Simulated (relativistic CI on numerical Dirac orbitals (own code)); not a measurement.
**Sensitivity of the levels of Fr⁴⁶⁺ to α and to the nuclear radius**

Method of calculation: Dirac-Coulomb-Breit CI, orbitals from a KLI potential per configuration, derivatives by finite differences, unscaled Slater integrals, QED left out (own radial code, finite nucleus).

CI space (outside the closed core [Ar] 3d10): 4s2.4p6.4d5, 4s2.4p6.4d4.4f, 4s2.4p4.4d7, 4s.4p6.4d6, 4p6.4d7, 4s2.4p6.4d4.5s, 4s2.4p6.4d3.5s2, 4p6.4d5.5s2. Levels of other configurations are missing.

With x = (α/α₀)² − 1 an excitation energy changes as ω = ω₀ + qx; K = 2q/ω₀ is the relative enhancement. Terms are leading LS components, so labels can repeat. The field-shift factor is F = δν/δ⟨r²⟩ for the transition from the lowest level.

Lowest level 4s2.4p6.4d5 2D_5/2.

```
              Level  ω₀ (cm⁻¹)  q (cm⁻¹)     K  F (GHz/fm²)
 4s2.4p6.4d5 6S_5/2     289684    350700  2.42         19.8
 4s2.4p6.4d5 4G_7/2     339667    345700  2.04         19.6
 4s2.4p6.4d5 4D_3/2     343169    348700  2.03         18.6
4s2.4p6.4d5 2H_11/2     352167    343200  1.95           21
 4s2.4p6.4d5 2G_9/2     370774    348200  1.88         20.4
 4s2.4p6.4d5 2D_5/2     382931    353000  1.84         19.7
 4s2.4p6.4d5 4P_1/2     395986    364900  1.84           19
 4s2.4p6.4d5 2F_7/2     401217    348900  1.74           19
 4s2.4p6.4d5 2D_3/2     467895    367000  1.57         21.7
 4s2.4p6.4d5 6S_5/2     621498    693600  2.23         37.8
 4s2.4p6.4d5 4D_7/2     660744    697800  2.11         38.1
4s2.4p6.4d5 4G_11/2     669677    694100  2.07           40
 4s2.4p6.4d5 4G_9/2     674286    695100  2.06         38.6
 4s2.4p6.4d5 4D_1/2     686272    702000  2.05         37.7
 4s2.4p6.4d5 4P_3/2     691644    701300  2.03         38.6
4s2.4p6.4d5 2I_13/2     696167    692400  1.99         40.9
 4s2.4p6.4d5 2F_5/2     699281    698200     2         37.9
 4s2.4p6.4d5 2H_9/2     724181    697800  1.93           40
 4s2.4p6.4d5 2G_7/2     734615    697300   1.9         38.2
 4s2.4p6.4d5 4F_5/2     736681    699500   1.9         39.4
 4s2.4p6.4d5 2D_3/2     739935    694400  1.88         35.7
 4s2.4p6.4d5 4P_1/2     762199    699900  1.84         37.7
 4s2.4p6.4d5 2G_7/2     767621    699400  1.82         39.7
```

At this charge energies of transitions that change n are usually good to better than 1 %, and those within a shell (Δn = 0) to a few per cent.
